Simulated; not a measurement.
`FC(F)C(F)(F)F`. The species carries charge 0 and has multiplicity 1.

```xyz
8

F    -0.711    0.046    1.598
C     0.302   -0.036    0.721
F     0.903   -1.228    0.858
C    -0.259    0.079   -0.702
F    -0.861    1.257   -0.850
F    -1.134   -0.883   -0.958
F     0.736    0.000   -1.582
H     1.023    0.765    0.915
```

(1) What are the harmonic wavenumbers in cm⁻¹ at PBE0-D4/def2-TZVP (finite differences of forces, unscaled)? (An estimate is asked.)

(2) Is this a minimum?

(3) Give the ideal-gas thermochemistry at 298.15 K and 1 bar (rigid rotor, harmonic oscillator; point group Cs, symmetry number 1).

(4) And at 400, 500, 600, 800 and 1000 K?

Results:

(1) Computed: 74, 210, 243, 364, 417, 525, 585, 588, 733, 879, 1167, 1173, 1216, 1242, 1324, 1376, 1451, 3099.

(2) Yes, all 18 modes are real.

(3) Zero-point energy 99.7 kJ/mol; H(298) − E = 118.2 kJ/mol; entropy 333.2 J/(mol·K), of which translation 168.6, rotation 114.1, vibration 50.5; G(298) − E = 18.8 kJ/mol. Modes under 100 cm⁻¹ are hindered rotations or soft bends, so the harmonic entropy is rough.

(4) 
| T (K) | H − E (kJ/mol) | S (J/mol/K) | G − E (kJ/mol) |
| --- | --- | --- | --- |
| 400 | 128.6 | 363.1 | -16.7 |
| 500 | 140.4 | 389.4 | -54.3 |
| 600 | 153.4 | 413.1 | -94.5 |
| 800 | 182.0 | 454.2 | -181.3 |
| 1000 | 213.0 | 488.7 | -275.7 |

Wall times of runs on this molecule (8 atoms): PBE0-D4/def2-TZVP relaxation, 20 s; PBE0-D4/def2-TZVP vibrational analysis, 2 min. They ran on 4 threads of Arm Neoverse V1. The hosts were shared, so the times are rough. The program was a development build.
